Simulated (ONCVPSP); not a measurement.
## LDA (Perdew-Wang 92) ONCV dataset for W, scalar-relativistic all-electron reference.

tungsten (W), optimised norm-conserving Vanderbilt (ONCV), made with ONCVPSP 4.0.1 (LDA (Perdew-Wang 92), scalar-relativistic). Core [Xe], reference 4f13 5d5 6s2. Waves: 6s: rc 2.20 bohr, ncon 5, nbas 8, qcut 3.3 1/bohr, 3 projectors, debl 3.8 Ha; p scattering state at 0.29 Ha: rc 2.40 bohr, ncon 3, nbas 7, qcut 3.7 1/bohr, 2 projectors, debl 0.9 Ha; 5d: rc 2.25 bohr, ncon 4, nbas 8, qcut 5.9 1/bohr, 2 projectors, debl 0.5 Ha; 4f: rc 0.65 bohr, ncon 4, nbas 9, qcut 21.7 1/bohr, 2 projectors, debl 2.5 Ha. Local part: polynomial inside 0.65 bohr (lpopt 1, dvloc0 0 Ha). Core correction: Teter function, fcfact 4, rcfact 1.

All-electron outer shells of the reference configuration (LDA (PZ), scalar-relativistic, ld1.x):

```csv
shell,level (eV),outermost node (bohr),outermost maximum (bohr)
5p,-46.33,0.57,1.07
4f,-42.47,–,0.43
6s,-6.04,1.26,2.58
5d,-5.69,0.63,1.43
```

Q: Is a potential produced?

A: No. ONCVPSP 4.0.1 stopped with "ERROR pspot: first pseudo wave function has node, program will stop": the optimised pseudo-wave of the first projector has a node, so the radial equation cannot be inverted for a potential. It happened in the s channel.

The ONCVPSP run behind this lasted 0.53 s of wall time on one thread (processor not recorded).
